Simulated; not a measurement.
Reactions of `CCCCCC=O`.

Program: an electronic-structure code. Geometries: PBE0-D4/def2-TZVP. ΔE: electronic, gas phase. CCSD(T)/CBS adds triple-zeta CCSD(T) − MP2 to the extrapolated MP2 energy (def2 sets, frozen cores). This one scheme is used for every species. DFT in def2-TZVPP. Each species was taken in one conformer, which may not be the lowest.

| reaction | PBE-D4 (kJ/mol) | PBE0-D4 (kJ/mol) | ωB97M-V (kJ/mol) | MP2/CBS(def2) (kJ/mol) | CCSD(T)/CBS(def2) (kJ/mol) |
| --- | --- | --- | --- | --- | --- |
| `CCCCCC=O` + ethanol → `CCOC=O` + `CCCCC` | -64 | -61 | -59 | -56 | -54 |
| `CCCCCC=O` → `CCC(C)C(C)=O` | -35 | -35 | -36 | -37 | -35 |
| `CCCCCC=O` + `CCS` → `CCSCC` + `CCCC=O` | -5 | -2 | 0 | -3 | 0 |
| `CCCCCC=O` + HCl → `CCCCCl` + acetaldehyde | 9 | 12 | 13 | 15 | 16 |
| `CCCCCC=O` → `CCCC(=O)CC` | -30 | -30 | -30 | -28 | -27 |
| `CCCCCC=O` + `CNC(C)C` → `CCCCNC(C)C` + `CCC=O` | -1 | 0 | 0 | 2 | 2 |
| `CCCCCC=O` + propane → `CCCCCCCC=O` + CH₄ | -5 | -5 | -6 | -7 | -6 |
| `CCCCCC=O` + `CCCC` → `CCCCCCCC=O` + ethane | 3 | 3 | 3 | 3 | 3 |
| `CCCCCC=O` + HCl → `O=CCCl` + `CCCC` | 27 | 31 | 32 | 35 | 34 |

Largest T1 diagnostic: 0.014, for `CCOC=O`.

Wall-clock times of runs on species here: PBE0-D4/def2-TZVP vibrational analysis (13 runs), 1.5 s to 3.5 min each. They ran on 2 to 4 threads of various Arm Neoverse and Intel Xeon processors (where recorded). Some shared hosts; development build.
